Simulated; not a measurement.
Rb IV, 34 electrons, occupied as [Ar] 3d10 4s2 4p4. All-electron calculation, Dirac Kohn-Sham, revPBE, spin-unpolarised, spherical densities, finite nucleus; open shells are shared between the two j in proportion to 2j + 1; Fermi nuclear charge, rms radius 4.2036 fm. Program: a radial shooting solver on a logarithmic mesh with Libxc functionals.

Unscreened Slater integrals over Kohn-Sham orbitals (eV). Large and small components are both included.

integral,value
"F0(4p3/2,4p3/2)",15.495
"F2(4p3/2,4p3/2)",8.2192
"F0(4p3/2,4p1/2)",15.627
"G2(4p3/2,4p1/2)",8.2789
"F0(4p3/2,4s1/2)",16.426
"G1(4p3/2,4s1/2)",11.083
"F0(4p3/2,3d5/2)",20.024
"F2(4p3/2,3d5/2)",4.4353
"G1(4p3/2,3d5/2)",1.4697
"G3(4p3/2,3d5/2)",1.3841
"F0(4p1/2,4p1/2)",15.763
"F0(4p1/2,4s1/2)",16.589
"G1(4p1/2,4s1/2)",11.283
"F0(4p1/2,3d5/2)",20.337
"G3(4p1/2,3d5/2)",1.4383
"F0(4s1/2,4s1/2)",17.585
"F0(4s1/2,3d5/2)",22.333
"G2(4s1/2,3d5/2)",1.9208
"F0(3d5/2,3d5/2)",47.398
"F2(3d5/2,3d5/2)",22.930
"F4(3d5/2,3d5/2)",14.476

The calculation behind this took 0.09 s (wall time) on one thread (processor not recorded).
